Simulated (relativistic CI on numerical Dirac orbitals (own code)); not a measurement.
**One change at a time: Pu LIII**

Base calculation: Dirac-Coulomb-Breit CI, separate exchange-only KLI orbitals for each configuration, a model potential for QED, unscaled Slater integrals.

Configurations in the expansion (outside the closed core [Ar] 3d10): 4s2 4p6 4d6, 4s2 4p6 4d5 4f, 4s2 4p5 4d7, 4s2 4p4 4d8, 4s 4p6 4d7, 4s 4p6 4d6 4f, 4p6 4d8, 4s 4p5 4d8, 4s2 4p6 4d5 5s, 4s2 4p6 4d5 5d, 4s2 4p4 4d7 5s, 4s2 4p6 4d4 5s2, 4s 4p6 4d6 5s, 4s2 4p6 4d5 6s, 4p6 4d7 5s, 4s 4p6 4d5 5s2. Levels of other configurations are missing.

Variants: (1) P86 correlation estimate; (2) QED terms removed; (3) one mean potential for all configurations. Shifts of the energy above 4s2 4p6 4d6 3F_4, in cm⁻¹, for the lowest level and the first level of each name with at least 55 % of one term (blank where a level changes its place among those of its configuration and J or its character, or is not in the variant):

```
            Level     Base   Δ(1)   Δ(2)  Δ(3)
 4s2 4p6 4d6 3F_4        0      0      0     0
 4s2 4p6 4d6 3P_0   116938     +7     -3    -2
 4s2 4p6 4d6 5D_3   476157     -2  -1141   +17
 4s2 4p6 4d6 3G_5   522797     -3  -1133   +17
 4s2 4p6 4d6 3H_6   526807     -4  -1138   +18
 4s2 4p6 4d6 3P_1   618433     +2  -1122   +15
 4s2 4p6 4d6 3F_3   627986     +1  -1114   +15
 4s2 4p6 4d6 5D_2   976175     -3  -2264   +33
 4s2 4p6 4d6 5D_0   986955     -1  -2256   +33
 4s2 4p6 4d6 3H_5  1031339     -4  -2269   +35
 4s2 4p6 4d6 1I_6  1050759     -5  -2270   +35
 4s2 4p6 4d6 1D_2  1229335     +3  -2225   +30
 4s2 4p6 4d6 1S_0  1308172     +6  -2220   +29
4s2 4p5 4d7 3P°_0  2461844  +1832  +4483  -980
```

At this charge energies of transitions that change n are usually good to better than 1 %, and those within a shell (Δn = 0) to a few per cent.

Ionisation energy from one configuration of each of the two ions, the ground ones as tabulated or assumed: base 3072.18 eV; P86 correlation estimate 3074.43 eV. The NIST ASD value (theoretical) is 3072 ± 4 eV.

LS names give the leading component of a level, which can be under half, so a name can repeat, a term be missing and a line seem to break the LS rules.

Cost: 4 timed runs behind this took 0.98 to 1.3 s of wall time each, on one thread (processor not recorded).
